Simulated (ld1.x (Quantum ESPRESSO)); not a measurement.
## A failed generation for plutonium

Input:

```
&input
   title='Pu', zed=94., rel=1, dft='PBE', iswitch=3,
   config='[Rn] 5f6 6d0 7s1 7p0',
   nld=4, rlderiv=4.30, eminld=-6.0, emaxld=5.0, deld=0.02
 /
 &inputp
   pseudotype=2, tm=.false., rho0=0.005, lloc=-2, rcloc=1.55,
   nlcc=.true.,
   file_pseudopw='Pu.UPF', file_wfcaegen='ae.wfc', file_wfcncgen='nc.wfc', file_beta='beta', file_chi='chi'
 /
4
6S  1  0   2.00   0.00  1.30  1.30  0.0
6P  2  1   6.00   0.00  1.96  1.96  0.0
6D  3  2   0.00   0.00  3.95  3.95  0.0
5F  4  3   6.00   0.00  1.75  1.75  0.0
 &test
   configts(1)='5f6 6s2 6p6 6d0 7s1 7p0'
 /
```

```bash
ld1.x < Pu.in > Pu.out
```

End of the output:

```

      Local pseudo, rcloc= 1.540 Estimated cut-off energy=    13.46 Ry

      Computing core charge for nlcc:

       r > 1.03 : true rho core
       r < 1.03 : rho core = a sin(br)/r    a=  28.70  b=   2.57

      Integrated core pseudo-charge :  16.20

      Wfc   6S  rcut= 1.293  Estimated cut-off energy=       26.58 Ry
      Using 4 Bessel functions for this wfc, rho(0) = 0.005
      This function has    0 nodes for 0 < r <    1.293

      Wfc   6P  rcut= 1.977  Estimated cut-off energy=       45.71 Ry
     l=   1 Node at 0.25454064
      This function has    1 nodes for 0 < r <    1.977

 %%%%%%%%%%%%%%%%%%%%%%%%%%%%%%%%%%%%%%%%%%%%%%%%%%%%%%%%%%%%%%%%%%%%%%%%%%%%%%
     Error in routine compute_phi (1):
     phi has nodes before r_c
 %%%%%%%%%%%%%%%%%%%%%%%%%%%%%%%%%%%%%%%%%%%%%%%%%%%%%%%%%%%%%%%%%%%%%%%%%%%%%%

     stopping ...
```

Problem. Why did it fail, and what change makes it run?

Solution. The run stopped because the RRKJ expansion in Bessel functions gave a pseudo-wave with a node inside its radius. A run that differs only in the following succeeds: wave 6p (bound): rc 1.96 bohr becomes 6p (bound): rc 2.35 bohr. This is one of several that fit.

Timing: of two timed runs behind this (1 unconverged or failed), the shorter lasted 0.22 s of wall time and the longer 3.4 s, on one thread (processor not recorded). The version of Quantum ESPRESSO was 7.5.
